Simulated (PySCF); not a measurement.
## NMR parameters of Ga(THF)2H3

Ga(THF)2H3, C8H19GaO2.

Geometry:
| atom | x (Å) | y (Å) | z (Å) |
| --- | --- | --- | --- |
| Ga1 | -0.198 | 0.347 | -0.003 |
| O2 | 0.127 | 0.533 | 2.263 |
| C3 | 0.753 | -0.583 | 2.882 |
| C4 | -0.357 | -1.354 | 3.617 |
| C5 | -1.603 | -0.472 | 3.440 |
| C6 | -1.010 | 0.871 | 3.041 |
| H7 | 1.526 | -0.220 | 3.581 |
| H8 | 1.250 | -1.161 | 2.090 |
| H9 | -0.510 | -2.355 | 3.191 |
| H10 | -0.102 | -1.484 | 4.679 |
| H11 | -2.230 | -0.852 | 2.621 |
| H12 | -2.221 | -0.410 | 4.347 |
| H13 | -1.664 | 1.497 | 2.419 |
| H14 | -0.690 | 1.456 | 3.924 |
| O15 | -0.531 | 0.191 | -2.269 |
| C16 | 0.055 | -0.944 | -2.892 |
| C17 | 1.314 | -0.441 | -3.622 |
| C18 | 1.270 | 1.082 | -3.429 |
| C19 | -0.177 | 1.331 | -3.036 |
| H20 | -0.673 | -1.384 | -3.596 |
| H21 | 0.261 | -1.682 | -2.104 |
| H22 | 2.231 | -0.874 | -3.200 |
| H23 | 1.279 | -0.715 | -4.687 |
| H24 | 1.930 | 1.384 | -2.603 |
| H25 | 1.568 | 1.642 | -4.328 |
| H26 | -0.338 | 2.217 | -2.408 |
| H27 | -0.837 | 1.397 | -3.922 |
| H28 | 1.373 | 0.260 | -0.219 |
| H29 | -0.951 | 1.738 | 0.004 |
| H30 | -0.988 | -1.015 | 0.207 |

GIAO calculations in PySCF 2.14 on the PBE0-D3(BJ)/def2-SVP structure: isolated species, non-relativistic, equivalent atoms averaged; basis pcSseg-1 (pcSseg-2 on Ga).

(1) Give the isotropic shieldings (ppm) with B3LYP, PBE, PBE0.

(2) And the chemical shifts, against references computed in the same way?

(3) Which part of the shielding of Ga1 depends on the functional?

Answers

(1) 
| atoms | environment | B3LYP | PBE | PBE0 |
| --- | --- | --- | --- | --- |
| Ga1 | Ga bonded to 2 O, 3 H | 1506 | 1461 | 1528 |
| O2/O15 | oxygen bonded to 2 C, Ga | 256.5 | 246.6 | 263.7 |
| C3/C6/C16/C19 | carbon bonded to C, O, 2 H | 108.4 | 107.6 | 114.8 |
| C4/C5/C17/C18 | carbon bonded to 2 C, 2 H | 152.3 | 152.6 | 158.3 |
| H28/H29/H30 | hydrogen on a Ga bonded to 2 O | 27.23 | 26.75 | 27.06 |
| H7/H8/H13/H14/H20/H21/H26/H27 | hydrogen on a carbon bonded to C, O | 27.71 | 27.43 | 27.62 |
| H9/H10/H11/H12/H22/H23/H24/H25 | hydrogen on a carbon bonded to 2 C | 29.65 | 29.42 | 29.54 |
| HOMO–LUMO gap (eV) | – | 7.61 | 5.92 | 8.07 |

(2) 
```json
{"atoms": "Ga1", "nucleus, reference": "$^{71}$Ga, [Ga(H2O)6]3+", "B3LYP": "293", "PBE": "287", "PBE0": "289"}
{"atoms": "O2/O15", "nucleus, reference": "$^{17}$O, H2O", "B3LYP": "77.5", "PBE": "88.0", "PBE0": "70.9"}
{"atoms": "C3/C6/C16/C19", "nucleus, reference": "$^{13}$C, TMS", "B3LYP": "70.8", "PBE": "72.4", "PBE0": "69.6"}
{"atoms": "C4/C5/C17/C18", "nucleus, reference": "$^{13}$C, TMS", "B3LYP": "27.0", "PBE": "27.4", "PBE0": "26.1"}
{"atoms": "H28/H29/H30", "nucleus, reference": "$^{1}$H, TMS", "B3LYP": "4.15", "PBE": "4.45", "PBE0": "4.21"}
{"atoms": "H7/H8/H13/H14/H20/H21/H26/H27", "nucleus, reference": "$^{1}$H, TMS", "B3LYP": "3.67", "PBE": "3.77", "PBE0": "3.65"}
{"atoms": "H9/H10/H11/H12/H22/H23/H24/H25", "nucleus, reference": "$^{1}$H, TMS", "B3LYP": "1.73", "PBE": "1.78", "PBE0": "1.73"}
```

(3) Diamagnetic: B3LYP 2647, PBE 2647, PBE0 2647 ppm; paramagnetic: B3LYP -1141, PBE -1187, PBE0 -1118 ppm. The diamagnetic part, set mainly by inner electrons, hardly moves; the paramagnetic part goes with low-lying magnetically allowed excitations and carries the spread.

Relativistic effects, spin–orbit coupling among them, are left out; they matter for Ga and for the light atoms bonded to it. Experimental scales use liquid or dissolved standards, which lie at an offset from isolated H2O (liquid H2O: subtract about 36 ppm).

Wall-clock times with 30 atoms in the input: B3LYP/pcSseg-1 Ga:pcSseg-2 NMR shielding, 40 s; PBE/pcSseg-1 Ga:pcSseg-2 NMR shielding, 46 s; PBE0/pcSseg-1 Ga:pcSseg-2 NMR shielding, 52 s. They ran on 2 threads of AMD EPYC 9R45. The times give a sense of scale, and aren't a controlled comparison. The hosts were shared, so the times are rough.
